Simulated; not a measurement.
Reactions of `C[SiH2][S][Ti]([Cl])([Cl])[Cl]`.

Gas-phase electronic energies from the program, PBE0-D4/def2-TZVP geometries. CCSD(T)/CBS is the MP2 limit (def2-TZVPP, def2-QZVPP) plus CCSD(T) − MP2 in def2-TZVPP, frozen cores. This one scheme is used for every species. Functionals use def2-TZVPP. B3LYP here is the variant with VWN-RPA as its local correlation; programs differ in this. For Br, Ge, Se, Ti outer-core shells are correlated without core-valence functions, which leaves a few kJ/mol of doubt a bond. Scalar relativity is left out up to krypton. One conformer a species, not always the lowest.

| reaction | r2SCAN-D4 (kJ/mol) | B3LYP-D4 (kJ/mol) |
| --- | --- | --- |
| `C[SiH2][S][Ti]([Cl])([Cl])[Cl]` → `C[S][Ti]([Cl])([Cl])[Cl]` + `[SiH2]` | 384 | 356 |
| `C[SiH2][S][Ti]([Cl])([Cl])[Cl]` + `SS` → `C[SiH2]SS` + `[SH][Ti]([Cl])([Cl])[Cl]` | 16 | 17 |
| `C[SiH2][S][Ti]([Cl])([Cl])[Cl]` + `FCS` → `C[SiH2]SCF` + `[SH][Ti]([Cl])([Cl])[Cl]` | 19 | 21 |
| `C[SiH2][S][Ti]([Cl])([Cl])[Cl]` + `[SiH3]Br` → `[Cl][Ti]([Cl])([Cl])[Br]` + `C[SiH2]S[SiH3]` | -9 | -5 |
| `C[SiH2][S][Ti]([Cl])([Cl])[Cl]` + `OB[SiH3]` → `C[SiH2]OB[SiH3]` + `[SH][Ti]([Cl])([Cl])[Cl]` | -6 | -10 |
| `C[SiH2][S][Ti]([Cl])([Cl])[Cl]` + `C[Se]P` → `C[Se][Ti]([Cl])([Cl])[Cl]` + `C[SiH2]SP` | 19 | 20 |
| `C[SiH2][S][Ti]([Cl])([Cl])[Cl]` + `CCS` → `CCS[SiH2]C` + `[SH][Ti]([Cl])([Cl])[Cl]` | 21 | 23 |
| `C[SiH2][S][Ti]([Cl])([Cl])[Cl]` + `[OH][GeH3]` → `C[SiH2][O][GeH3]` + `[SH][Ti]([Cl])([Cl])[Cl]` | -26 | -29 |
| `C[SiH2][S][Ti]([Cl])([Cl])[Cl]` + `[NH2][GeH3]` → `C[SiH2][NH][GeH3]` + `[SH][Ti]([Cl])([Cl])[Cl]` | 25 | 22 |
| `C[SiH2][S][Ti]([Cl])([Cl])[Cl]` + `CO[SiH](C)Cl` → `C[O][Ti]([Cl])([Cl])[Cl]` + `C[SiH2]S[SiH](C)Cl` | -10 | -8 |

(1) Give the CCSD(T)/CBS values in the same order. (An estimate is asked.)

Largest T1 diagnostic: 0.026, for `[SH][Ti]([Cl])([Cl])[Cl]`, so its coupled-cluster energy is less sure.

Answers

(1) The program gave: 365, 21, 25, -2, -4, 18, 26, -24, 25, -2 kJ/mol.

Wall-clock times of runs on species here (3 to 15 atoms): PBE0-D4/def2-TZVPP single point (25 runs), 0.25 to 12 s each on 2 to 8 threads, plus one NVIDIA H100 GPU for 4 of the runs; PBE0-D4/def2-TZVP vibrational analysis (22 runs), 0.9 s to 3.7 min each on 2 to 8 threads, plus one NVIDIA H100 GPU for 2 of the runs. They ran on various AMD EPYC, Arm Neoverse and Intel Xeon processors (where recorded). Some hosts and some GPUs were shared, and the program was a development build.
